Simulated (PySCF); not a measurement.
A geometry optimisation, step by step.

Species: Ti(OCF3)4, C4F12O4Ti (singlet state).
Bonds: Ti1–O2, Ti1–O7, Ti1–O12, Ti1–O17, O2–C3, C3–F4, C3–F5, C3–F6, O7–C8, C8–F9, C8–F10, C8–F11, O12–C13, C13–F14, C13–F15, C13–F16, O17–C18, C18–F19, C18–F20, C18–F21.

Computed by this run: PBE0-D3(BJ)/def2-SVP geometry optimisation, gas phase (PySCF); density fitting, grid level 1; the optimiser is geomeTRIC in internal coordinates, started from a GFN2-xTB structure with every atom displaced at random (about 0.03 Å). 5 of its 32 geometries are shown. The frame can shift and turn from step to step; on so coarse a grid that alone can change the energy by a few meV, and forces under 0.02 eV/Å are noise.

Step 0: E = -67971.9779 eV, largest atomic force 8.646 eV/Å
```
atom  x, y, z in Å  |  force x, y, z in eV/Å
Ti1     0.061   -0.075    0.011    0.107   3.902  -1.403
O2     -0.100    0.038    1.737   -2.733   1.932   1.747
C3      0.877   -0.557    2.189    7.702  -2.019   3.371
F4      2.173    0.181    2.095   -3.263  -1.083   0.234
F5      0.833   -0.978    3.433   -0.581   0.506  -0.093
F6      1.198   -1.685    1.446   -0.511   0.409  -0.263
O7      1.673    0.087   -0.590    2.757   1.038   0.730
C8      1.754   -0.519   -1.713   -3.126  -3.349  -0.966
F9      0.553   -0.256   -2.407    0.892   0.076  -0.036
F10     2.725   -0.249   -2.442    2.368   0.716  -1.577
F11     1.653   -1.887   -1.519    0.787   0.967  -0.343
O12    -0.760    1.377   -0.738   -1.527  -1.699  -1.707
C13    -0.700    2.420   -0.034    3.244  -0.120   5.287
F14     0.639    2.401    0.542   -0.297  -0.041  -0.528
F15    -0.790    3.534   -0.574   -1.035   2.845  -2.140
F16    -1.397    2.400    1.121   -1.094  -0.011  -0.802
O17    -0.771   -1.480   -0.409   -1.874  -3.860  -0.619
C18    -2.057   -1.287   -0.495   -4.365   0.320  -0.856
F19    -2.366   -0.689   -1.650    0.187  -0.330  -0.196
F20    -2.879   -2.345   -0.395    1.626   0.179   0.093
F21    -2.506   -0.415    0.461    0.737  -0.377   0.067
```

Step 8: E = -67975.7127 eV, largest atomic force 0.734 eV/Å
```
atom  x, y, z in Å  |  force x, y, z in eV/Å
Ti1     0.027    0.035    0.041   -0.239   0.404   0.219
O2      0.402   -0.016    1.801    0.050  -0.279  -0.102
C3      1.159   -0.748    2.640    0.261   0.391   0.022
F4      2.233   -0.061    3.012   -0.077  -0.008  -0.030
F5      0.483   -1.077    3.724   -0.119  -0.064  -0.050
F6      1.576   -1.858    2.035   -0.062  -0.208  -0.020
O7      1.499   -0.311   -0.913    0.048   0.114  -0.160
C8      1.925   -0.700   -2.133   -0.466  -0.424   0.104
F9      0.959   -0.505   -3.035    0.109   0.104   0.026
F10     2.990   -0.028   -2.493    0.243   0.242  -0.066
F11     2.216   -1.994   -2.132    0.038   0.082   0.076
O12    -0.718    1.649   -0.232    0.245  -0.068   0.014
C13    -0.641    2.958    0.085    0.436  -0.390   0.444
F14     0.548    3.218    0.655   -0.256  -0.014  -0.231
F15    -0.764    3.695   -0.993   -0.041   0.212  -0.219
F16    -1.580    3.290    0.952   -0.091  -0.024  -0.076
O17    -1.192   -1.168   -0.428   -0.203  -0.069   0.074
C18    -2.486   -1.503   -0.584   -0.289  -0.068  -0.307
F19    -2.903   -1.223   -1.812    0.190   0.109  -0.018
F20    -2.659   -2.795   -0.384    0.131  -0.166   0.122
F21    -3.260   -0.841    0.265    0.090   0.125   0.178
```

Step 16: E = -67975.7876 eV, largest atomic force 0.191 eV/Å
```
atom  x, y, z in Å  |  force x, y, z in eV/Å
Ti1     0.018    0.013    0.073   -0.021   0.046  -0.026
O2      0.632   -0.301    1.717   -0.041   0.030  -0.025
C3      1.282   -1.062    2.610    0.065  -0.045   0.012
F4      2.424   -0.490    2.960   -0.009   0.008   0.008
F5      0.544   -1.233    3.695    0.021  -0.003  -0.031
F6      1.554   -2.257    2.092   -0.009  -0.008   0.026
O7      1.266   -0.428   -1.113    0.039   0.013   0.013
C8      1.684   -0.765   -2.344   -0.133  -0.136  -0.014
F9      0.746   -0.488   -3.244    0.021   0.036  -0.004
F10     2.778   -0.096   -2.655    0.078   0.043  -0.020
F11     1.946   -2.063   -2.404    0.016   0.041   0.014
O12    -0.389    1.734   -0.089   -0.004   0.045   0.002
C13    -0.262    3.066    0.044    0.059  -0.071   0.071
F14     0.963    3.375    0.454    0.022   0.000   0.012
F15    -0.479    3.667   -1.112   -0.049   0.019  -0.064
F16    -1.128    3.524    0.932   -0.043  -0.003  -0.001
O17    -1.433   -0.957   -0.250   -0.010  -0.011   0.051
C18    -2.746   -1.236   -0.308   -0.006   0.051  -0.087
F19    -3.236   -0.891   -1.490    0.003  -0.020   0.036
F20    -2.946   -2.529   -0.126   -0.009  -0.021   0.010
F21    -3.405   -0.568    0.631    0.013  -0.016   0.017
```

Step 23: E = -67975.7907 eV, largest atomic force 0.074 eV/Å
```
atom  x, y, z in Å  |  force x, y, z in eV/Å
Ti1     0.023    0.021    0.066   -0.018  -0.003  -0.010
O2      0.747   -0.307    1.660   -0.013   0.039   0.008
C3      1.493   -1.056    2.486    0.014  -0.043   0.038
F4      2.621   -0.432    2.785    0.000   0.016  -0.004
F5      0.834   -1.299    3.607    0.004   0.005  -0.010
F6      1.795   -2.219    1.916    0.002  -0.004  -0.006
O7      1.230   -0.335   -1.190    0.006   0.034  -0.004
C8      1.600   -0.634   -2.446   -0.028  -0.068  -0.005
F9      0.611   -0.372   -3.295    0.008   0.024  -0.016
F10     2.656    0.079   -2.796    0.020   0.015   0.001
F11     1.903   -1.919   -2.544    0.011   0.009   0.007
O12    -0.483    1.720   -0.028    0.003   0.007   0.010
C13    -0.442    3.054    0.121    0.020  -0.021  -0.015
F14     0.777    3.443    0.474   -0.005   0.002   0.015
F15    -0.761    3.653   -1.014   -0.001   0.004  -0.006
F16    -1.294    3.439    1.057   -0.018   0.005   0.000
O17    -1.392   -1.023   -0.184    0.000  -0.014  -0.011
C18    -2.691   -1.363   -0.159   -0.006   0.016  -0.015
F19    -3.284   -1.010   -1.290    0.008  -0.009   0.015
F20    -2.819   -2.669   -0.003   -0.003  -0.008   0.001
F21    -3.309   -0.755    0.847   -0.003  -0.005   0.007
```

Step 31: E = -67975.7924 eV, largest atomic force 0.024 eV/Å
```
atom  x, y, z in Å  |  force x, y, z in eV/Å
Ti1     0.008    0.020    0.058   -0.001  -0.008   0.020
O2      0.736   -0.290    1.656   -0.002  -0.004   0.000
C3      1.505   -1.048    2.454   -0.001   0.005   0.000
F4      2.632   -0.418    2.744   -0.001   0.001   0.003
F5      0.869   -1.320    3.581   -0.002   0.000   0.000
F6      1.808   -2.196    1.854    0.000   0.001   0.001
O7      1.216   -0.319   -1.200    0.002   0.018  -0.001
C8      1.628   -0.617   -2.443   -0.003  -0.023  -0.003
F9      0.671   -0.352   -3.325    0.008   0.009  -0.006
F10     2.697    0.097   -2.754    0.009   0.000   0.007
F11     1.936   -1.901   -2.532    0.002   0.000   0.002
O12    -0.510    1.715   -0.028   -0.016  -0.005  -0.002
C13    -0.478    3.049    0.131    0.007   0.007  -0.007
F14     0.729    3.439    0.521   -0.001  -0.003   0.004
F15    -0.767    3.654   -1.010    0.002   0.001  -0.003
F16    -1.358    3.425    1.044   -0.002   0.001  -0.002
O17    -1.395   -1.044   -0.184   -0.004   0.006  -0.013
C18    -2.694   -1.383   -0.137    0.001   0.004   0.001
F19    -3.308   -1.023   -1.255    0.005  -0.004   0.002
F20    -2.821   -2.690    0.013   -0.001  -0.004  -0.001
F21    -3.292   -0.780    0.883   -0.002  -0.001  -0.001
```

**Question.** Summarise the path.

**Answer.** The energy falls by 368.05 kJ/mol from step 0 to step 31; nine tenths of that is first reached at step 6. It rises by more than 0.2 meV at step 19. The largest force goes from 8.646 to 0.024 eV/Å. Among the bonds C3–F4 changes most, from 1.495 to 1.323 Å; the atoms move by 0.765 Å rms after alignment.

**Question.** Follow the three bonds and two angles with the largest change from start to end.

**Answer.** 
| step | E above end (kJ/mol) | largest force (eV/Å) | C3–F4 (Å) | C13–F14 (Å) | O2–C3 (Å) | Ti1–O7–C8 (°) | Ti1–O12–C13 (°) |
| --- | --- | --- | --- | --- | --- | --- | --- |
| 0 | 368.05 | 8.646 | 1.495 | 1.457 | 1.230 | 108.7 | 114.0 |
| 1 | 176.35 | 4.748 | 1.400 | 1.448 | 1.270 | 108.7 | 113.1 |
| 3 | 81.20 | 1.065 | 1.313 | 1.355 | 1.343 | 113.9 | 114.5 |
| 4 | 59.46 | 1.639 | 1.307 | 1.327 | 1.365 | 118.2 | 117.8 |
| 5 | 38.29 | 1.661 | 1.318 | 1.322 | 1.377 | 124.3 | 123.8 |
| 7 | 13.02 | 0.751 | 1.327 | 1.340 | 1.355 | 136.6 | 137.3 |
| 8 | 7.69 | 0.734 | 1.328 | 1.343 | 1.347 | 143.0 | 144.3 |
| 9 | 4.56 | 0.520 | 1.324 | 1.335 | 1.345 | 146.0 | 148.0 |
| 11 | 1.73 | 0.394 | 1.322 | 1.325 | 1.345 | 152.3 | 156.5 |
| 12 | 1.35 | 0.317 | 1.323 | 1.325 | 1.343 | 154.9 | 160.0 |
| 13 | 1.07 | 0.280 | 1.324 | 1.326 | 1.343 | 156.2 | 161.6 |
| 15 | 0.65 | 0.162 | 1.324 | 1.329 | 1.341 | 154.8 | 160.1 |
| 16 | 0.47 | 0.191 | 1.324 | 1.328 | 1.341 | 153.2 | 158.3 |
| 18 | 0.36 | 0.128 | 1.323 | 1.326 | 1.344 | 152.6 | 158.1 |
| 19 | 0.40 | 0.182 | 1.323 | 1.326 | 1.346 | 152.1 | 158.2 |
| 20 | 0.33 | 0.162 | 1.324 | 1.327 | 1.345 | 152.1 | 158.3 |
| 22 | 0.18 | 0.048 | 1.324 | 1.328 | 1.342 | 152.8 | 159.0 |
| 23 | 0.17 | 0.074 | 1.323 | 1.327 | 1.341 | 153.1 | 159.4 |
| 24 | 0.17 | 0.073 | 1.323 | 1.327 | 1.341 | 153.3 | 159.5 |
| 26 | 0.13 | 0.032 | 1.324 | 1.327 | 1.343 | 153.4 | 159.5 |
| 27 | 0.11 | 0.035 | 1.324 | 1.327 | 1.343 | 153.6 | 159.5 |
| 28 | 0.08 | 0.030 | 1.324 | 1.327 | 1.343 | 153.8 | 159.5 |
| 30 | 0.02 | 0.027 | 1.323 | 1.327 | 1.343 | 154.6 | 159.4 |
| 31 | 0.00 | 0.024 | 1.323 | 1.327 | 1.342 | 155.0 | 159.3 |

What follows is the cost of the whole optimisation. Hardware: 2 threads, AMD EPYC 7B13 (x86_64), on a shared host. Cost: 26 min wall, 60 min CPU, 3.5 GiB resident at most.
